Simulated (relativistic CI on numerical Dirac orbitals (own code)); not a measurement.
Es¹³⁺: computed level list

Computed by Dirac-Coulomb-Breit CI, orbitals from a KLI potential per configuration, model QED (radiative potential, 1s self-energy scaled to tabulated hydrogen-like ionisation energies), unscaled Slater integrals (own radial code, finite nucleus).

CI space (outside the closed core [Xe] 4f14 5d10): 5f4 6s2 6p2, 5f3 6s 6p4. The list is cut by size and lacks configurations that can hold low levels.

```csv
No.,Configuration,Term,J,E (cm⁻¹),%,Landé g,Lifetime (s)
1,5f4(5I) 6p2(1S),5I,4,0.0,39,0.662,
2,5f4(5I) 6p2(1S),5I,5,14894.1,33,0.914,5.54e-03
3,5f4(3F) 6p2(1S),3F,2,18116.5,19,0.883,6.67e+01
4,5f4(5I) 6p2(1S),5I,6,25433.3,23,1.033,1.45e-02
5,5f4(5F) 6p2(1S),5F,1,28412.5,43,0.123,2.56e-02
6,5f4(3G) 6p2(1S),3G,4,28579.6,15,1.007,3.95e-03
7,5f4(5I) 6p2(1S),5I,7,31615.9,16,1.066,1.08e-01
8,5f4(5F) 6p2(1S),5F,3,33426.1,19,1.085,1.18e-02
9,5f4(5G) 6p2(1S),5G,2,34084.9,28,0.660,1.55e-02
10,5f4(5G) 6p2(1S),5G,3,35680.2,27,0.977,5.57e-03
11,5f4(3K) 6p2(1S),3K,8,35699.3,19,1.072,7.78e-01
12,5f4(5S) 6p2(3P),7P,2,37636.8,17,1.572,2.12e-02
13,5f4(3G) 6p2(1S),3G,5,43421.5,17,1.163,7.76e-03
14,5f4(3K) 6p2(1S),3K,6,43658.0,30,0.916,2.15e-03
15,5f4(3P) 6p2(3P),5D,0,46252.2,47,,1.07e+00
16,5f4(5F) 6p2(1S),5F,4,47016.7,20,1.245,6.07e-03
17,5f4(3L) 6p2(1S),3L,7,47175.9,22,1.015,3.47e-03
18,5f4(5I) 6p2(1S),5I,8,51021.6,19,1.070,5.39e-03
19,5f4(5G) 6p2(1S),5G,4,53627.0,17,1.015,1.71e-03
20,5f4(5F) 6p2(1S),5F,2,55284.4,17,1.138,2.24e-03
21,5f4(3G) 6p2(1S),3G,3,55897.1,23,0.900,2.41e-03
22,5f4(5F) 6p2(1S),5F,5,57217.5,20,1.281,7.31e-03
23,5f4(5D) 6p2(1S),5D,1,57540.6,43,1.479,9.00e-03
24,5f4(3F) 6p2(1S),3F,2,59002.8,25,1.128,3.00e-03
25,5f4(3I) 6p2(1S),3I,5,59165.6,26,0.987,2.90e-03
26,5f4(3P) 6p2(3P),5D,1,59592.8,23,1.064,3.13e-03
27,5f4(3F) 6p2(1S),3F,4,59810.7,18,1.173,6.08e-03
28,5f4(5D) 6p2(1S),5D,3,61873.8,16,1.280,6.97e-03
29,5f4(5G) 6p2(1S),5G,6,62601.8,27,1.222,1.09e-02
30,5f4(3M) 6p2(1S),3M,9,63248.0,24,1.043,4.71e-03
31,5f4(3L) 6p2(1S),3L,8,63475.1,26,1.009,7.02e-03
32,5f4(3H) 6p2(1S),3H,5,63897.2,19,1.096,3.34e-03
33,5f4(3P) 6p2(1S),3P,0,64723.4,45,,8.96e-03
34,5f4(3F) 6p2(1S),3F,4,65496.8,22,1.141,3.68e-03
35,5f4(3F) 6p2(1S),3F,2,65770.8,23,0.864,1.83e-03
36,5f4(5D) 6p2(1S),5D,2,67410.5,22,1.288,5.01e-03
37,5f4(3I) 6p2(1S),3I,6,67484.9,22,1.056,6.07e-03
38,5f4(3K) 6p2(1S),3K,7,70139.0,16,1.020,1.43e-03
39,5f4(3I) 6p2(1S),3I,7,71824.0,25,1.063,3.79e-03
40,5f4(3M) 6p2(1S),3M,8,73652.4,17,1.066,1.79e-03
41,5f4(5D) 6p2(1S),5D,3,73685.5,16,1.247,6.80e-03
42,5f4(3H) 6p2(1S),3H,6,73904.5,28,1.108,3.47e-03
43,5f4(3M) 6p2(1S),3M,10,75277.2,33,1.074,4.43e-02
44,5f4(3G) 6p2(1S),3G,4,75294.5,17,1.077,2.34e-03
45,5f4(3K) 6p2(1S),3K,6,77707.3,24,1.023,5.04e-03
46,5f4(3H) 6p2(1S),3H,4,78449.6,18,1.117,2.74e-03
47,5f4(3F) 6p2(1S),3F,3,79507.9,20,1.040,2.98e-03
48,5f4(3H) 6p2(1S),3H,5,80504.3,19,1.071,3.58e-03
49,5f4(3H) 6p2(1S),3H,4,81174.8,28,0.948,2.59e-03
50,5f4(1H) 6p2(3P),3I,5,81857.5,19,1.055,3.23e-03
51,5f4(3F) 6p2(1S),3F,2,83168.2,22,1.118,1.72e-03
52,5f4(3D) 6p2(1S),3D,1,83994.7,27,0.805,1.38e-03
53,5f4(3G) 6p2(1S),3G,3,85129.7,21,1.047,2.56e-03
54,5f4(3L) 6p2(1S),3L,9,85438.2,28,1.079,3.13e-03
55,5f4(3F) 6p2(1S),3F,3,85970.9,19,1.107,2.08e-03
56,5f4(3H) 6p2(1S),3H,6,88398.1,22,1.064,2.99e-03
57,5f4(1S) 6p2(3P),3P,0,88568.4,40,,1.19e-03
58,5f4(3F) 6p2(1S),3F,2,88918.4,32,0.923,3.33e-03
59,5f4(3G) 6p2(1S),3G,4,88968.1,23,1.020,2.37e-03
60,5f4(3K) 6p2(1S),3K,8,90247.0,30,1.064,1.14e-02
61,5f4(3K) 6p2(1S),3K,7,91041.6,25,1.051,7.18e-03
62,5f4(3H) 6p2(1S),3H,5,91211.7,19,1.046,1.67e-03
63,5f4(3G) 6p2(1S),3G,5,91985.5,17,1.063,2.48e-03
64,5f4(1G) 6p2(3P),3H,4,92192.6,22,1.041,2.02e-03
65,5f4(3H) 6p2(1S),3H,6,95509.3,23,1.071,3.52e-03
66,5f4 6s2 6p2,3I,7,95788.0,25,1.049,2.41e-03
67,5f4(3F) 6p2(1S),3F,3,97230.8,24,1.119,2.99e-03
68,5f4(1D) 6p2(3P),3F,2,97333.1,26,1.039,1.88e-03
69,5f4(3F) 6p2(1S),3F,4,98354.0,18,1.161,1.93e-03
70,5f4(1N) 6p2(3P),3M,10,99701.3,26,1.026,2.77e-03
```

Energies count from the lowest computed level; lifetimes are radiative, by E1, M1, E2, M2 decay to levels of this space only. Percentages are summed over parent terms; the parents shown are those of the largest component, closed shells are left out there.

The mean weight of the leading LS term, summed over parents, in these 70 levels is 24 %, and that of the leading jj configuration (from the same eigenvectors) 70 %, so jj coupling describes them better and the LS labels are nominal.

At this charge energies of transitions that change n are usually good to better than 1 %, and those within a shell (Δn = 0) to a few per cent. Terms inside the open d or f shell come out 10 to 20 % too wide with unscaled integrals. Levels and lines within the n = 5 or 6 shells can be off by up to 10 % or somewhat more, and those that change n by about 2 %, since core polarisation is missing.

LS names give the leading component of a level, which can be under half, so a name can repeat, a term be missing and a line seem to break the LS rules.

Run time: the calculation behind this took 1.9 s (wall time) on one thread (processor not recorded).
